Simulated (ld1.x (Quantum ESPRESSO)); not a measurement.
# Building the RRKJ potential for arsenic (LDA (PZ), scalar-relativistic).

ld1.x (Quantum ESPRESSO) 7.5 was run on this input:

```
&input
   title='As', zed=33., rel=1, dft='PZ', iswitch=3,
   config='[Ar] 3d10 4s2 4p3',
   nld=3, rlderiv=1.30, eminld=-12.0, emaxld=5.0, deld=0.04
 /
 &inputp
   pseudotype=2, tm=.false., rho0=0.01, lloc=0,
   nlcc=.true., new_core_ps=.true.,
   file_pseudopw='As.UPF', file_wfcaegen='ae.wfc', file_wfcncgen='nc.wfc', file_beta='beta', file_chi='chi'
 /
3
3P  2  1   6.00   0.00  0.80  0.80  0.0
3D  3  2  10.00   0.00  0.65  0.65  0.0
4S  1  0   2.00   0.00  1.20  1.20  0.0
 &test
   configts(1)='3p6 3d10 4s2 4p3'
 /
```

Command:

```bash
ld1.x < As.in > As.out
```

Resulting log (shortened: banner, matrices, multipoles, cross overlaps and the repeated all-electron block are left out):

```
Program LD1 v.7.5
     --------------------------- All-electron run ----------------------------

     As
     scalar relativistic calculation

     atomic number is 33.00
     dft =PZ   lsd =0 sic =0 latt =0  beta=0.20 tr2=1.0E-14
     Exchange-correlation= PZ
                           (   1   1   0   0   0   0   0)
     mesh =1209 r(mesh) =  99.83237 a.u. xmin = -7.00 dx = 0.01250
     1 Ry =  13.60569312 eV, c = 137.03599908

     n l     nl                  e(Ry)          e(Ha)          e(eV)
     1 0     1S 1( 2.00)      -859.8456      -429.9228    -11698.7957
     2 0     2S 1( 2.00)      -109.0973       -54.5486     -1484.3438
     2 1     2P 1( 6.00)       -95.7674       -47.8837     -1302.9813
     3 0     3S 1( 2.00)       -13.9278        -6.9639      -189.4976
     3 1     3P 1( 6.00)        -9.8057        -4.9028      -133.4130
     3 2     3D 1(10.00)        -3.0056        -1.5028       -40.8935
     4 0     4S 1( 2.00)        -1.0806        -0.5403       -14.7027
     4 1     4P 1( 3.00)        -0.3930        -0.1965        -5.3475

     final scf error:  7.8E-15 reached in  28 iterations

     Etot =   -4515.501452 Ry,   -2257.750726 Ha,  -61436.527055 eV

     Ekin =    4600.780690 Ry,    2300.390345 Ha,   62596.810194 eV
     Encl =  -10890.482353 Ry,   -5445.241176 Ha, -148172.560854 eV
     Eh   =    1935.205793 Ry,     967.602896 Ha,   26329.816144 eV
     Exc  =    -161.005582 Ry,     -80.502791 Ha,   -2190.592539 eV

     normalization and overlap integrals

     s(1S/1S) =  1.000000  <r> =   0.0456  <r2> =    0.0028  r(max) =   0.0299
     s(2S/2S) =  1.000000  <r> =   0.2031  <r2> =    0.0486  r(max) =   0.1701
     s(2P/2P) =  1.000000  <r> =   0.1774  <r2> =    0.0385  r(max) =   0.1358
     s(3S/3S) =  1.000000  <r> =   0.5995  <r2> =    0.4144  r(max) =   0.5239
     s(3P/3P) =  1.000000  <r> =   0.6180  <r2> =    0.4492  r(max) =   0.5239
     s(3D/3D) =  1.000000  <r> =   0.6789  <r2> =    0.5836  r(max) =   0.4740
     s(4S/4S) =  1.000000  <r> =   1.9315  <r2> =    4.3058  r(max) =   1.6136
     s(4P/4P) =  1.000000  <r> =   2.5451  <r2> =    7.6983  r(max) =   1.9709

     ------------------------ End of All-electron run ------------------------

     --------------------- Generating NC pseudopotential ---------------------

      Generating local pot.: lloc=0, matching radius rcloc =   1.2000

      Computing core charge for nlcc:

       r > 0.27 : true rho core
      Core charge pseudized with two Bessel functions
      Integrated core pseudo-charge :  12.92

      Wfc   3P  rcut= 0.801  Estimated cut-off energy=      280.15 Ry
      This function has    0 nodes for 0 < r <    0.801

      Wfc   3D  rcut= 0.656  Estimated cut-off energy=      539.23 Ry
      This function has    0 nodes for 0 < r <    0.656

     ------------------- End of pseudopotential generation -------------------

     Computing logarithmic derivative in   1.29662

       Warning: n=2, l=1 expected 0 nodes, found 1
       Setting wfc to zero for this iteration
       (This warning will only be printed once per wavefunction)

       Warning: n=3, l=2 expected 0 nodes, found 1
       Setting wfc to zero for this iteration
       (This warning will only be printed once per wavefunction)

     Computing logarithmic derivative in   1.29662
     Computing the partial wave expansion
       no projector for channel:   0
     R is outside the sphere for l=    1 j= 0.00
     R is outside the sphere for l=    2 j= 0.00

     ---------------------- Testing the pseudopotential ----------------------

     As
     scalar relativistic calculation

     atomic number is 33.00   valence charge is 21.00
     dft =PZ   lsd =0 sic =0 latt =0  beta=0.20 tr2=1.0E-14
     mesh =1209 r(mesh) =  99.83237 xmin = -7.00 dx = 0.01250

     n l     nl             e AE (Ry)        e PS (Ry)    De AE-PS (Ry)
     2 1     3P   1( 6.00)       -9.80568       -9.80567       -0.00000
     3 2     3D   1(10.00)       -3.00561       -3.00562        0.00001
     1 0     4S   1( 2.00)       -1.08063       -1.08062       -0.00001
     3 1     4P   1( 3.00)       -0.39303       -0.25033       -0.14270  !

     eps = 7.9E-15  iter = 22

     Etot =   -4515.501452 Ry,   -2257.750726 Ha,  -61436.527055 eV
     Etotps =  -580.234052 Ry,    -290.117026 Ha,   -7894.486451 eV

     Ekin =     403.946722 Ry,     201.973361 Ha,    5495.975138 eV
     Encl =    -831.941305 Ry,    -415.970653 Ha,  -11319.138095 eV
     Ehrt =     438.055515 Ry,     219.027757 Ha,    5960.048907 eV
     Ecxc =    -114.963653 Ry,     -57.481826 Ha,   -1564.160176 eV
     (Ecc =     -60.675517 Ry,     -30.337759 Ha,    -825.532467 eV)
     Epseu=    -475.331331 Ry,    -237.665666 Ha,   -6467.212226 eV

     ---------------------- End of pseudopotential test ----------------------
```

The potential misses its own reference levels by up to 1.9 eV, so it is not fit for use. ld1.x takes every shell without a wave as core, so the model core holds the 4p electrons as well and exchange and correlation see them twice. This cancels in the reference configuration, but the file is broken for other ones, and its errors say nothing about a proper core correction.

Generation and configuration tests took about 3.8 s on one core of a shared server CPU.

Transferability test of the new file with ld1.x, input:

```
&input
   title='As', zed=33., rel=1, dft='PZ', iswitch=2,
   config='[Ar] 3d10 4s2 4p3'
 /
 &test
   file_pseudo='As.UPF', nconf=10,
   configts(1)='3p6 3d10 4s2 4p3',
   configts(2)='3p6 3d10 4s2 4p2',
   configts(3)='3p6 3d10 4s2 4p1',
   configts(4)='3p6 3d10 4s2 4p0',
   configts(5)='3p6 3d9 4s2 4p4',
   configts(6)='3p6 3d10 4s2 4p3.3',
   configts(7)='3p6 3d10 4s1 4p4',
   configts(8)='3p6 3d9 4s2 4p3',
   configts(9)='3p6 3d10 4s2 4p3', lsdts(9)=1,
   configts(10)='3p6 3d10 4s2 4p2', lsdts(10)=1
 /
```

```bash
ld1.x < As.test.in > As.test.out
```

Pseudopotential blocks of its output, shortened (energy terms left out; the distinct warnings before each block abridged to one line each):

```
     Warning: n=2, l=1 expected 0 nodes, found 1
     Warning: n=3, l=2 expected 0 nodes, found 1
     ---------------------- Testing the pseudopotential ----------------------

     n l     nl             e AE (Ry)        e PS (Ry)    De AE-PS (Ry)
     2 1     3P   1( 6.00)       -9.80568       -9.80567       -0.00000
     3 2     3D   1(10.00)       -3.00561       -3.00562        0.00001
     1 0     4S   1( 2.00)       -1.08063       -1.08062       -0.00001
     3 1     4P   1( 3.00)       -0.39303       -0.25033       -0.14270  !

     eps = 8.6E-15  iter = 22

     Etot =   -4515.501452 Ry,   -2257.750726 Ha,  -61436.527055 eV
     Etotps =  -580.234049 Ry,    -290.117025 Ha,   -7894.486413 eV

     ---------------------- End of pseudopotential test ----------------------

          ---------------------- Testing the pseudopotential ----------------------

     n l     nl             e AE (Ry)        e PS (Ry)    De AE-PS (Ry)
     2 1     3P   1( 6.00)      -10.52635      -10.40092       -0.12544  !
     3 2     3D   1(10.00)       -3.72460       -3.60065       -0.12395  !
     1 0     4S   1( 2.00)       -1.73510       -1.64913       -0.08597  !
     3 1     4P   1( 2.00)       -0.99552       -0.75695       -0.23857  !

     eps = 4.1E-15  iter = 20

     Etot =   -4514.816057 Ry,   -2257.408029 Ha,  -61427.201784 eV
     Etotps =  -579.739486 Ry,    -289.869743 Ha,   -7887.757544 eV
     dEtot_ae =       0.685395 Ry
     dEtot_ps =       0.494563 Ry,   Delta E=       0.190832 Ry

     ---------------------- End of pseudopotential test ----------------------

          ---------------------- Testing the pseudopotential ----------------------

     n l     nl             e AE (Ry)        e PS (Ry)    De AE-PS (Ry)
     2 1     3P   1( 6.00)      -11.38051      -11.12071       -0.25980  !
     3 2     3D   1(10.00)       -4.57524       -4.31968       -0.25556  !
     1 0     4S   1( 2.00)       -2.48256       -2.31958       -0.16298  !
     3 1     4P   1( 1.00)       -1.68735       -1.35378       -0.33357  !

     eps = 8.9E-15  iter = 16

     Etot =   -4513.481142 Ry,   -2256.740571 Ha,  -61409.039328 eV
     Etotps =  -578.690381 Ry,    -289.345191 Ha,   -7873.483740 eV
     dEtot_ae =       2.020311 Ry
     dEtot_ps =       1.543668 Ry,   Delta E=       0.476643 Ry

     ---------------------- End of pseudopotential test ----------------------

          ---------------------- Testing the pseudopotential ----------------------

     n l     nl             e AE (Ry)        e PS (Ry)    De AE-PS (Ry)
     2 1     3P   1( 6.00)      -12.34309      -11.93452       -0.40857  !
     3 2     3D   1(10.00)       -5.53221       -5.13201       -0.40020  !
     1 0     4S   1( 2.00)       -3.29733       -3.06255       -0.23478  !
     3 1     4P   1( 0.00)       -2.44402       -2.01602       -0.42800  !

     eps = 3.2E-15  iter = 13

     Etot =   -4511.420230 Ry,   -2255.710115 Ha,  -61380.999204 eV
     Etotps =  -577.010206 Ry,    -288.505103 Ha,   -7850.623785 eV
     dEtot_ae =       4.081222 Ry
     dEtot_ps =       3.223844 Ry,   Delta E=       0.857378 Ry

     ---------------------- End of pseudopotential test ----------------------

          ---------------------- Testing the pseudopotential ----------------------

     n l     nl             e AE (Ry)        e PS (Ry)    De AE-PS (Ry)
     2 1     3P   1( 6.00)      -10.62526      -10.85321        0.22795  !
     3 2     3D   1( 9.00)       -3.79180       -4.00936        0.21755  !
     1 0     4S   1( 2.00)       -1.24504       -1.31487        0.06984  !
     3 1     4P   1( 4.00)       -0.48557       -0.31741       -0.16816  !

     eps = 8.3E-15  iter = 21

     Etot =   -4512.546295 Ry,   -2256.273147 Ha,  -61396.320092 eV
     Etotps =  -577.014414 Ry,    -288.507207 Ha,   -7850.681043 eV
     dEtot_ae =       2.955157 Ry
     dEtot_ps =       3.219635 Ry,   Delta E=      -0.264478 Ry

     ---------------------- End of pseudopotential test ----------------------

          BEWARE! Errors in PS-KS equations
     Warning: n=1, l=0 expected 0 nodes, found 1
     Warning: n=3, l=1 expected 1 nodes, found 0
     ---------------------- Testing the pseudopotential ----------------------

     n l     nl             e AE (Ry)        e PS (Ry)    De AE-PS (Ry)
     2 1     3P   1( 6.00)       -9.62227       -0.55065       -9.07162  !
     3 2     3D   1(10.00)       -2.82242       -0.01936       -2.80305  !
     1 0     4S   1( 2.00)       -0.90892       -0.00000       -0.90892  !
     3 1     4P   1( 3.30)       -0.23542       -0.00000       -0.23542  !

     eps = 5.3E-16  iter = 70

     Etot =   -4515.595388 Ry,   -2257.797694 Ha,  -61437.805118 eV
     Etotps =   -73.107249 Ry,     -36.553625 Ha,    -994.674797 eV
     dEtot_ae =      -0.093936 Ry
     dEtot_ps =     507.126800 Ry,   Delta E=    -507.220736 Ry

     ---------------------- End of pseudopotential test ----------------------

          ---------------------- Testing the pseudopotential ----------------------

     n l     nl             e AE (Ry)        e PS (Ry)    De AE-PS (Ry)
     2 1     3P   1( 6.00)       -9.92838      -10.01914        0.09076  !
     3 2     3D   1(10.00)       -3.12544       -3.21382        0.08837  !
     1 0     4S   1( 1.00)       -1.14564       -1.18913        0.04349  !
     3 1     4P   1( 4.00)       -0.43953       -0.30119       -0.13834  !

     eps = 8.4E-15  iter = 44

     Etot =   -4514.804494 Ry,   -2257.402247 Ha,  -61427.044451 eV
     Etotps =  -579.374687 Ry,    -289.687343 Ha,   -7882.794191 eV
     dEtot_ae =       0.696959 Ry
     dEtot_ps =       0.859362 Ry,   Delta E=      -0.162404 Ry

     ---------------------- End of pseudopotential test ----------------------

          ---------------------- Testing the pseudopotential ----------------------

     n l     nl             e AE (Ry)        e PS (Ry)    De AE-PS (Ry)
     2 1     3P   1( 6.00)      -11.38563      -11.48021        0.09458  !
     3 2     3D   1( 9.00)       -4.55063       -4.63618        0.08555  !
     1 0     4S   1( 2.00)       -1.93774       -1.91778       -0.01995  !
     3 1     4P   1( 3.00)       -1.13116       -0.86031       -0.27086  !

     eps = 7.1E-15  iter = 22

     Etot =   -4511.746206 Ry,   -2255.873103 Ha,  -61385.434322 eV
     Etotps =  -576.433716 Ry,    -288.216858 Ha,   -7842.780243 eV
     dEtot_ae =       3.755247 Ry
     dEtot_ps =       3.800333 Ry,   Delta E=      -0.045087 Ry

     ---------------------- End of pseudopotential test ----------------------

          ---------------------- Testing the pseudopotential ----------------------

     n l     nl             e AE (Ry)        e PS (Ry)    De AE-PS (Ry)
     2 1     3P   1( 3.00)       -9.78853       -9.78805       -0.00048
     3 2     3D   1( 5.00)       -2.99224       -2.99003       -0.00221
     1 0     4S   1( 1.00)       -1.12438       -1.10306       -0.02132  !
     3 1     4P   1( 3.00)       -0.43605       -0.27807       -0.15798  !
     2 1     3P   2( 3.00)       -9.77514       -9.78470        0.00957  !
     3 2     3D   2( 5.00)       -2.97119       -2.98262        0.01143  !
     1 0     4S   2( 1.00)       -0.98387       -1.01996        0.03609  !
     3 1     4P   2( 0.00)       -0.30100       -0.19123       -0.10977  !

     eps = 3.7E-15  iter = 20

     Etot =   -4515.598786 Ry,   -2257.799393 Ha,  -61437.851342 eV
     Etotps =  -580.298352 Ry,    -290.149176 Ha,   -7895.361297 eV
     dEtot_ae =      -0.097333 Ry
     dEtot_ps =      -0.064303 Ry,   Delta E=      -0.033031 Ry

     ---------------------- End of pseudopotential test ----------------------

          ---------------------- Testing the pseudopotential ----------------------

     n l     nl             e AE (Ry)        e PS (Ry)    De AE-PS (Ry)
     2 1     3P   1( 3.00)      -10.52217      -10.39442       -0.12775  !
     3 2     3D   1( 5.00)       -3.72340       -3.59585       -0.12756  !
     1 0     4S   1( 1.00)       -1.77809       -1.67440       -0.10368  !
     3 1     4P   1( 2.00)       -1.03791       -0.78532       -0.25259  !
     2 1     3P   2( 3.00)      -10.51123      -10.39159       -0.11964  !
     3 2     3D   2( 5.00)       -3.70633       -3.58962       -0.11671  !
     1 0     4S   2( 1.00)       -1.66686       -1.60744       -0.05942  !
     3 1     4P   2( 0.00)       -0.92785       -0.71405       -0.21381  !

     eps = 7.5E-15  iter = 23

     Etot =   -4514.869607 Ry,   -2257.434803 Ha,  -61427.930360 eV
     Etotps =  -579.774820 Ry,    -289.887410 Ha,   -7888.238282 eV
     dEtot_ae =       0.631845 Ry
     dEtot_ps =       0.459229 Ry,   Delta E=       0.172616 Ry

     ---------------------- End of pseudopotential test ----------------------
```
